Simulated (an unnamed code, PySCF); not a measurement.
CH₆AlOP. Atoms are numbered in the order given.

```xyz
10

Al     0.2831    -0.2561     0.2741
C      2.1310    -0.5172    -0.2696
H      2.2016    -1.2575    -1.0859
H      2.7458    -0.8901     0.5657
H      2.5919     0.4103    -0.6493
O     -0.1992    -0.9783     1.7460
H     -1.0693    -0.9535     2.1521
P     -1.2171     1.0828    -0.9278
H     -2.3006     0.1577    -0.7956
H     -0.7847     0.5502    -2.1834
```

Geometry optimised at r2SCAN-D4/def2-SVP. One conformer was computed; it need not be the lowest.

Vertical ionisation energy (IE) and electron affinity (EA) in eV. Rows of orbital energies are one-electron estimates. Where ΔSCF, EOM or ADC give a negative EA the extra electron is unbound and the value depends on the basis.

| level | IE | EA |
|---|---|---|
| −ε(HOMO), −ε(LUMO), CAM-B3LYP/def2-TZVP (PySCF) | ? | ? |
| −ε(HOMO), −ε(LUMO), PBE/def2-TZVP (PySCF) | 5.94 | 1.17 |
| ΔSCF, CAM-B3LYP/def2-SVPD (unnamed code), final states of multiplicity 2 and 2 | 9.22 | -0.66 |
| ΔSCF, PBE/def2-SVPD (unnamed code), final states of multiplicity 2 and 2 | 8.87 | -0.43 |

Complete the blanks. (An estimate is asked for; the answer gives what the named calculation found.)


- −ε(HOMO), −ε(LUMO), CAM-B3LYP/def2-TZVP (PySCF), IE: 8.30
- −ε(HOMO), −ε(LUMO), CAM-B3LYP/def2-TZVP (PySCF), EA: -0.54

What vertical singlet–triplet gap does ΔSCF give with CAM-B3LYP/def2-SVPD (unnamed code) and with PBE/def2-SVPD (unnamed code)? (An estimate is asked for; the answer gives what the named calculation found.)

5.01 and 4.57 eV (triplet above singlet where positive).
